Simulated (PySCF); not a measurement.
A single-point calculation

Tl(CH3)3 (singlet). PySCF 2.14.0, RKS PBE0, Tl def2-TZVP with ECP60, C def2-TZVP, H def2-TZVP; non-relativistic Hamiltonian with scalar-relativistic core potentials where named; density fitting; no spin-orbit coupling. Purpose: basis and core treatment small-core/TZVP.

```python
mol = gto.M(atom='''
Tl    -0.00088    -0.00112    -0.00052
C      2.22864    -0.01103    -0.01610
H      2.59655     0.67496    -0.79289
H      2.58993     0.34699     0.96003
H      2.62052    -1.02076    -0.19797
C     -1.10476     1.93653    -0.00506
H     -1.54950     2.08475    -1.00100
H     -1.91710     1.90410     0.73525
H     -0.43257     2.77626     0.21717
C     -1.12604    -1.92545     0.02067
H     -0.81729    -2.53696    -0.83998
H     -0.87787    -2.47543     0.94079
H     -2.20964    -1.75285    -0.02039''',
    basis={'Tl': 'def2-TZVP', 'C': 'def2-TZVP', 'H': 'def2-TZVP'},
    ecp={'Tl': 'def2-TZVP'},
    charge=0, spin=0)
mf = dft.RKS(mol, xc='PBE0')
mf.grids.atom_grid = (75, 302)
mf = mf.density_fit()  # fitting sets: Tl def2-universal-JKFIT, C def2-universal-JKFIT, H def2-universal-JKFIT
mf.conv_tol = 1e-08; mf.max_cycle = 55
mf.kernel(dm0)  # dm0: free metal ions and neutral atoms
mf.nuc_grad_method().kernel()
```

Run from Python with OMP_NUM_THREADS=2; the lines above give its settings. Where DIIS fails, smearing, a level shift and second-order steps follow.
It took 20 s on 2 threads of AMD EPYC 9R14 (Zen 4), with other jobs on the host.

Problem. Where do the frontier levels lie, over both spins?

Solution. HOMO -6.75 eV, LUMO -0.87 eV. 

Problem. What are the Mulliken charges and spins?

Solution. 
| atom | charge (e) | spin (e) |
| --- | --- | --- |
| Tl1 | 0.774 | 0.000 |
| C2 | -0.681 | 0.000 |
| H3 | 0.140 | 0.000 |
| H4 | 0.138 | 0.000 |
| H5 | 0.145 | 0.000 |
| C6 | -0.681 | 0.000 |
| H7 | 0.137 | 0.000 |
| H8 | 0.140 | 0.000 |
| H9 | 0.145 | 0.000 |
| C10 | -0.680 | 0.000 |
| H11 | 0.139 | 0.000 |
| H12 | 0.138 | 0.000 |
| H13 | 0.145 | 0.000 |

Problem. What forces act on the atoms (eV/Å)?

Solution. 
```
Tl   0.00  0.01  0.00
C    0.15  0.01  0.01
H   -0.11 -0.19  0.21
H   -0.11 -0.10 -0.26
H   -0.12  0.28  0.05
C   -0.08  0.12 -0.01
H    0.12 -0.05  0.27
H    0.23  0.00 -0.20
H   -0.18 -0.25 -0.06
C   -0.06 -0.13  0.00
H   -0.08  0.17  0.23
H   -0.06  0.16 -0.25
H    0.30 -0.03  0.01
```
Forces carry noise of the integration grid, about 0.01 to 0.03 eV/Å.

The geometry was relaxed with PBE0 (Tl def2-SVP with ECP60, C def2-SVP, H def2-SVP).
